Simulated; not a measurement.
U3+, configuration [Rn] 5f1 6d1 7p1 (not the ground configuration). Method: Dirac Kohn-Sham, PBE, spin-unpolarised, spherical densities, finite nucleus; open shells fill j = l - 1/2 first; Fermi nuclear charge, rms radius 5.8571 fm; computed with a radial shooting solver on a logarithmic mesh with Libxc functionals.

Spin-orbit splittings of the eigenvalues, e(l+1/2) - e(l-1/2), with zeta = 2 splitting/(2l+1) and mean radii in bohr:

shell  occ.  splitting (eV)  zeta (eV)  <r> j=l-1/2  <r> j=l+1/2
2p        6            3827       2551      0.04577      0.05599
3p        6           881.6      587.7       0.1382       0.1566
3d       10           178.9      71.57       0.1351       0.1405
4p        6           229.9      153.2       0.3183       0.3548
4d       10           42.30      16.92       0.3516       0.3626
4f       14           11.02      3.149       0.3519       0.3574
5p        6           54.58      36.39       0.6937       0.7716
5d       10           8.197      3.279       0.8616       0.8885
5f        1           1.035     0.2957        1.282        1.307
6p        6           10.22      6.813        1.576        1.767
6d        1           1.049     0.4197        2.312        2.388
7p        1           2.023      1.349        3.552        3.898

Run time: the run behind this took 0.18 s of wall time on one thread (processor not recorded).
